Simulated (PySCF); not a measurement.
**Löwdin shares of the frontier orbitals**

Species: Mo(AsH3)(CO)5, C5H3AsMoO5 (singlet state).
Cartesian coordinates in Å at the PBE0-D3(BJ)/def2-SVP level; atoms count from 1:
```
atom  x, y, z in Å
Mo1    0.0044   -0.0060   -0.4899
As2   -0.0139   -0.0112    2.1031
H3     1.2518    0.2767    2.8812
H4    -0.4120   -1.2584    2.8624
H5    -0.9092    0.9501    2.8549
C6     0.0124   -0.0011   -2.4845
O7     0.0164    0.0006   -3.6316
C8     2.0478   -0.0104   -0.4905
O9     3.1919   -0.0113   -0.5039
C10   -2.0389    0.0052   -0.5045
O11   -3.1831    0.0131   -0.5298
C12    0.0117    2.0373   -0.4887
O13    0.0160    3.1817   -0.5044
C14   -0.0086   -2.0493   -0.5046
O15   -0.0195   -3.1933   -0.5253
```

Theory: PySCF 2.14.0, density-fitted response routines, TDDFT CAM-B3LYP/def2-SVPD, vertical, gas phase, core orbitals frozen in the response, def2 core potentials past Kr. Spin–orbit coupling is left out.

Kohn–Sham orbitals with the atoms that hold most of them (Löwdin shares over 4%, at most four atoms; ? is withheld):

```csv
orbital,ε (eV),atoms
HOMO-3,-10.86,"As2 47%, Mo1 17%, H5 7%, H4 7%"
HOMO-2,-7.98,"Mo1 52%, C14 6%, C8 6%, C12 6%"
HOMO-1,-7.82,"Mo1 55%, C6 7%, O7 7%"
HOMO,-7.82,"Mo1 55%, C6 7%, O7 7%"
LUMO,-0.92,?
LUMO+1,-0.38,"C12 14%, C14 14%, C10 11%, C8 11%"
LUMO+2,-0.37,"C10 14%, C8 14%, C12 12%, C14 11%"
```

Q: Give the leading atoms of the LUMO.

A: Mo1 (bonded to As and 5 C) 10%; As2 (bonded to Mo and 3 H) 10%; C8 (bonded to Mo and O) 9%; C14 (bonded to Mo and O) 9%. By element: carbon 19% or more, molybdenum 10%, arsenic 10%.

Within 0.005 eV of a neighbour in this list lie HOMO-1/HOMO.

Q: The HOMO–LUMO gap is 6.90 eV. Where does the response calculation put the lowest singlet, and from which orbitals?

A: S1 is at 3.61 eV (f = 0.0000), 3.29 eV below the gap, made of HOMO-2→LUMO (87%). Its leading pair isn't HOMO and LUMO; the energies of that pair differ by 7.07 eV. Without the coupling terms of the response equations the lowest excitation would equal the gap.

For S1 the Löwdin share of molybdenum is 52% in HOMO-2 and 10% in LUMO.

Next come S2 at 3.66 eV (f 0.0052), HOMO-1/HOMO→LUMO (≥76%), HOMO-2→LUMO+2 (18%); S3 at 3.66 eV (f 0.0051), HOMO-1/HOMO→LUMO (≥77%), HOMO-2→LUMO+1 (18%); S4 at 3.80 eV (f 0.0000), HOMO-1/HOMO→LUMO+1 (51%), HOMO-1/HOMO→LUMO+2 (47%); S5 at 3.90 eV (f 0.0000), HOMO-1/HOMO→LUMO+1 (≥45%), HOMO-1/HOMO→LUMO+2 (≥44%).

Orbitals of the list HOMO-3 to LUMO+2 that lie within 0.01 eV of each other are written together with a slash and their weights summed (≥ marks a lower bound); for degenerate orbitals outside that list single weights are arbitrary.

Löwdin shares depend on the basis, the more so with diffuse functions.

Timing: the TDDFT CAM-B3LYP/def2-SVPD run behind this (15 atoms in its input) took 34 min of wall time on one thread of Intel Xeon at 2.5 GHz, with a peak memory of 2 GiB. The host was shared with other jobs, which can slow a run.
